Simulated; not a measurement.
Results of a calculation; reference values are marked as such.
All-electron atom: Ir2+ in [Kr] 4d10 4f14 5s2 5p5.5 5d7 6p0.5 (fractional occupations, a model configuration). Code: a radial shooting solver on a logarithmic mesh with Libxc functionals. Model: scalar-relativistic Kohn-Sham, PBE, spin-unpolarised, spherical densities, finite nucleus; Fermi nuclear charge, rms radius 5.4032 fm.

Unscreened Slater integrals over Kohn-Sham orbitals (eV).

| integral | value |
|---|---|
| F0(6p,6p) | 7.7267 |
| F2(6p,6p) | 4.2225 |
| F0(6p,5d) | 9.3952 |
| F2(6p,5d) | 3.1862 |
| G1(6p,5d) | 1.5228 |
| G3(6p,5d) | 1.2275 |
| F0(6p,5p) | 9.7617 |
| F2(6p,5p) | 2.2721 |
| G0(6p,5p) | 0.41025 |
| G2(6p,5p) | 0.55406 |
| F0(6p,4f) | 10.224 |
| F2(6p,4f) | 1.0553 |
| G2(6p,4f) | 0.25369 |
| G4(6p,4f) | 0.23391 |
| F0(5d,5d) | 15.582 |
| F2(5d,5d) | 8.0814 |
| F4(5d,5d) | 5.3425 |
| F0(5d,5p) | 17.866 |
| F2(5d,5p) | 8.7700 |
| G1(5d,5p) | 10.473 |
| G3(5d,5p) | 6.4765 |
| F0(5d,4f) | 20.200 |
| F2(5d,4f) | 4.6678 |
| F4(5d,4f) | 2.1713 |
| G1(5d,4f) | 1.5767 |
| G3(5d,4f) | 1.4591 |
| G5(5d,4f) | 1.1603 |
| F0(5p,5p) | 21.740 |
| F2(5p,5p) | 11.727 |
| F0(5p,4f) | 26.732 |
| F2(5p,4f) | 8.3772 |
| G2(5p,4f) | 3.3315 |
| G4(5p,4f) | 2.7792 |
| F0(4f,4f) | 46.693 |
| F2(4f,4f) | 22.990 |
| F4(4f,4f) | 14.595 |
| F6(4f,4f) | 10.550 |

Derived for the open shells (J is the average intra-shell exchange parameter used in DFT+U). 5p: J = F2/5 = 2.345 eV. 5d: Racah B = F2/49 - 5 F4/441 = 0.1044 eV, C = 35 F4/441 = 0.4240 eV, C/B = 4.06, F4/F2 = 0.661, J = (F2 + F4)/14 = 0.9588 eV. 6p: J = F2/5 = 0.8445 eV.

The calculation behind this took 0.16 s of wall time on one thread (processor not recorded).
